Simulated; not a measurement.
Consider the redistribution: `CO[Si](F)(F)F` + `[OH][GaH][CH2][AlH2]` → `F[Si](F)(F)[AlH2]` + `CO[CH2][GaH][OH]`.

Isolated molecules relaxed with PBE0-D4/def2-TZVP; ΔE leaves out vibrations. CCSD(T)/CBS adds triple-zeta CCSD(T) − MP2 to the extrapolated MP2 energy (def2 sets, frozen cores). DFT in def2-TZVPP. For Ga outer-core shells are correlated without core-valence functions, which leaves a few kJ/mol of doubt a bond. Scalar relativity is left out up to krypton. One conformer a species, not always the lowest.

```json
{"level": "PBE0-D4", "ΔE (kcal/mol)": "54.2"}
{"level": "ωB97X-V", "ΔE (kcal/mol)": "55.3"}
{"level": "ωB97M-V", "ΔE (kcal/mol)": "58.4"}
{"level": "r2SCAN", "ΔE (kcal/mol)": "58.1"}
{"level": "MP2/def2-TZVPP", "ΔE (kcal/mol)": "62.3"}
{"level": "CCSD/def2-TZVPP", "ΔE (kcal/mol)": "59.4"}
{"level": "CCSD(T)/def2-TZVPP", "ΔE (kcal/mol)": "58.9"}
{"level": "HF/def2-QZVPP", "ΔE (kcal/mol)": "62.4"}
```

What does CCSD(T)/CBS give? (Estimate.)

The program gave: +59.2 kcal/mol. The listed levels differ from it by -5.0, -3.9, -0.8, -1.1, 3.1, 0.2, -0.3, 3.2 kcal/mol.

Largest T1 diagnostic among the species: 0.014.

From PBE to PBE0 (25 % exact exchange), in def2-TZVPP and without D4, ΔE moves by +4.3 kcal/mol.

CCSD(T)/CBS has its own doubt, a few kJ/mol and more with outer-core shells, so smaller differences from it don't rank the levels.

Wall-clock times of runs on species here (7 to 12 atoms): PBE0-D4/def2-TZVPP single point (4 runs), 2.1 to 5 s each; wB97X-V/def2-TZVPP single point (4 runs), 4.3 to 13 s each; PBE0-D4/def2-TZVP relaxation (4 runs), 20 to 98 s each; CCSD(T)/def2-TZVPP single point (4 runs), 1.8 to 5.6 min each. They ran on 2 to 4 threads of various Arm Neoverse and Intel Xeon processors. The hosts were shared, and the program was a development build.
